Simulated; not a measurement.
Program: an electronic-structure code. Geometries: PBE0-D4/def2-TZVP. ΔE: electronic, gas phase. CCSD(T)/CBS adds triple-zeta CCSD(T) − MP2 to the extrapolated MP2 energy (def2 sets, frozen cores). Functionals use def2-TZVPP. def2 core potentials past Kr. For Ge, Hf outer-core shells are correlated without core-valence functions, which leaves a few kJ/mol of doubt a bond. Scalar relativity is left out up to krypton. One conformer a species, not always the lowest.

Consider the substitution at a C–N bond: `C[O][Hf]([Cl])([N](C)C)[N](C)C` + `O[SiH](Cl)[GeH3]` → `CO[SiH](Cl)[GeH3]` + `C[NH][Hf]([Cl])([O]C)[N](C)C`.

`C[O][Hf]([Cl])([N](C)C)[N](C)C`:

```xyz
25

C    -1.171    0.217   -3.269
O    -0.301    0.114   -2.191
Hf    0.624    0.382   -0.534
Cl    2.573    1.755   -0.807
N    -0.586    1.287    0.822
C    -1.095    2.583    0.437
C    -1.059    0.867    2.114
N     1.104   -1.421    0.237
C     0.834   -2.760   -0.216
C     1.908   -1.379    1.437
H    -2.114    0.691   -2.972
H    -1.399   -0.777   -3.669
H    -0.722    0.813   -4.071
H    -0.720    2.879   -0.551
H    -2.194    2.595    0.385
H    -0.784    3.369    1.140
H    -0.662   -0.117    2.369
H    -2.157    0.801    2.142
H    -0.757    1.570    2.904
H     1.762   -3.309   -0.433
H     0.282   -3.338    0.539
H     0.234   -2.742   -1.129
H     2.110   -0.344    1.742
H     1.407   -1.873    2.282
H     2.884   -1.864    1.293
```

`O[SiH](Cl)[GeH3]`:

Cartesian coordinates in Å:
```
O 1.958 -0.481 0.523
Si 0.510 0.210 0.859
Cl 0.684 2.267 0.920
Ge -1.150 -0.286 -0.773
H 2.372 -0.282 -0.318
H 0.169 -0.248 2.223
H -1.432 -1.797 -0.824
H -0.654 0.164 -2.158
H -2.457 0.454 -0.453
```

`CO[SiH](Cl)[GeH3]`:

```xyz
12

C    -1.930   -0.405   -0.636
O    -0.712   -0.005   -1.228
Si    0.418    0.881   -0.445
Cl    1.688    1.600   -1.883
Ge    1.679   -0.423    1.098
H    -1.768   -1.166    0.135
H    -2.560   -0.830   -1.418
H    -2.457    0.445   -0.186
H    -0.229    2.047    0.216
H     0.742   -1.093    2.120
H     2.668    0.468    1.866
H     2.460   -1.520    0.359
```

`C[NH][Hf]([Cl])([O]C)[N](C)C`:

Cartesian coordinates in Å:
```
C -0.723 -1.551 -2.657
N 0.161 -0.992 -1.654
Hf -0.378 -0.558 0.255
Cl -1.036 -2.596 1.333
O -1.783 0.743 0.300
C -2.872 1.557 0.015
N 1.265 0.236 1.117
C 2.386 -0.669 1.241
C 1.518 1.533 1.686
H -0.865 -0.883 -3.515
H -0.368 -2.518 -3.034
H -1.715 -1.733 -2.228
H 1.083 -0.818 -2.029
H -2.746 2.538 0.486
H -3.796 1.111 0.398
H -2.981 1.706 -1.065
H 2.148 -1.653 0.814
H 2.662 -0.836 2.292
H 3.274 -0.292 0.714
H 0.643 2.177 1.577
H 1.756 1.465 2.758
H 2.367 2.030 1.195
```

Task: Is it downhill or uphill in electronic energy at CCSD(T)/CBS, and by how much? (An estimate is asked.)

Result: the program gave: Uphill: ΔE = +39.1 kJ/mol.

Task: What do these levels give: PBE-D4, r2SCAN-D4, ωB97M-V, B2PLYP, PBE, PBE0, HF/def2-TZVPP, MP2/def2-TZVPP, SCS-MP2/def2-TZVPP, CCSD/def2-TZVPP, HF/def2-QZVPP, MP2/CBS(def2)? (Best estimate.)

Result: Computed: PBE-D4 39.2, r2SCAN-D4 38.3, ωB97M-V 36.5, B2PLYP 34.3, PBE 35.7, PBE0 35.1, HF/def2-TZVPP 19.2, MP2/def2-TZVPP 46.6, SCS-MP2/def2-TZVPP 39.9, CCSD/def2-TZVPP 37.3, HF/def2-QZVPP 18.8, MP2/CBS(def2) 45.2 kJ/mol.

Largest T1 diagnostic among the species: 0.014.

The D4 term adds +5.3 kJ/mol with B3LYP and +3.1 kJ/mol with PBE0; it sums over pairs of atoms, weighted by their polarisabilities, and B3LYP, whose exchange is more repulsive, gets the larger term. In def2-TZVPP, CCSD(T) changes the Hartree–Fock value by +21.4 kJ/mol (the triples alone add +3.2 kJ/mol) and MP2 changes it by +27.4 kJ/mol.

B3LYP here is the variant with VWN-RPA as its local correlation; programs differ in this.

Wall times of runs on species here (9 to 25 atoms): PBE-D4/def2-TZVPP single point (4 runs), 2.4 to 23 s each on 2 to 4 threads, plus one NVIDIA H100 GPU for 2 of the runs; PBE0-D4/def2-TZVPP single point (4 runs), 3.3 to 18 s each on 2 to 4 threads, plus one NVIDIA H100 GPU for 2 of the runs; MP2/def2-QZVPP single point (4 runs), 4.4 to 23 s each on 2 to 4 threads, plus one NVIDIA H100 GPU for 3 of the runs; B97M-V/def2-TZVPP single point (3 runs), 21 to 26 s each on 2 to 4 threads, plus one NVIDIA H100 GPU for 2 of the runs; PBE0-D4/def2-TZVP relaxation (4 runs), 27 s to 5.1 min each on 2 to 4 threads, plus one NVIDIA H100 GPU for 3 of the runs; CCSD(T)/def2-TZVPP single point (4 runs), 6.5 s to 3.8 min each on 2 to 4 threads, plus one NVIDIA H100 GPU for 3 of the runs. The processor was Arm Neoverse V1 (where recorded). Some hosts and some GPUs were shared, so the times are rough. The program was a development build.
